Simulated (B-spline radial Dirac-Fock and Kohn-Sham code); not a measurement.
**Scattering functions of Cm⁸⁰⁺**

System: Cm⁸⁰⁺, 1s2 2s2 2p6 3s2 3p4.

Model: relativistic Hartree-Fock (Dirac-Fock) wave functions, averaged over the configuration. Program: a radial finite-basis atomic code. f₀ is the Fourier transform of the spherical electron density, S the Waller-Hartree incoherent function, and s = sin θ/λ. The electron scattering factor follows from the Mott-Bethe formula f_e = 0.023934 Å⁻¹·(Z − f₀)/s².

| s (Å⁻¹) | f₀ | S | f_e (Å) |
| --- | --- | --- | --- |
| 0 | 16.000 | 0.000 | – |
| 0.04 | 15.998 | 0.002 | 1196.725 |
| 0.05 | 15.997 | 0.003 | 765.913 |
| 0.07 | 15.995 | 0.006 | 390.785 |
| 0.09 | 15.991 | 0.010 | 236.411 |
| 0.11 | 15.987 | 0.016 | 158.267 |
| 0.14 | 15.979 | 0.025 | 97.715 |
| 0.18 | 15.966 | 0.042 | 59.122 |
| 0.23 | 15.944 | 0.068 | 36.220 |
| 0.29 | 15.911 | 0.107 | 22.793 |
| 0.38 | 15.848 | 0.183 | 13.285 |
| 0.48 | 15.758 | 0.290 | 8.336 |
| 0.61 | 15.612 | 0.462 | 5.171 |
| 0.79 | 15.359 | 0.757 | 3.093 |
| 1 | 14.995 | 1.173 | 1.939 |
| 1.28 | 14.411 | 1.819 | 1.192 |
| 1.64 | 13.536 | 2.738 | 0.734 |
| 2.1 | 12.309 | 3.943 | 0.454 |
| 2.68 | 10.757 | 5.350 | 0.284 |
| 3.43 | 8.996 | 6.854 | 0.177 |
| 4.38 | 7.354 | 8.291 | 0.111 |
| 5.6 | 6.023 | 9.654 | 0.069 |
| 7.16 | 4.879 | 11.002 | 0.043 |

f₀ starts at the number of electrons, 16, and has fallen to half at s ≈ 4.01 Å⁻¹. The sum of ⟨r²⟩ over the electrons is 0.1444 bohr². For an ion f_e diverges as s goes to zero, because of the net charge.

Values without a named source are computed, but for edge energies of neutral atoms, which are taken from tables.
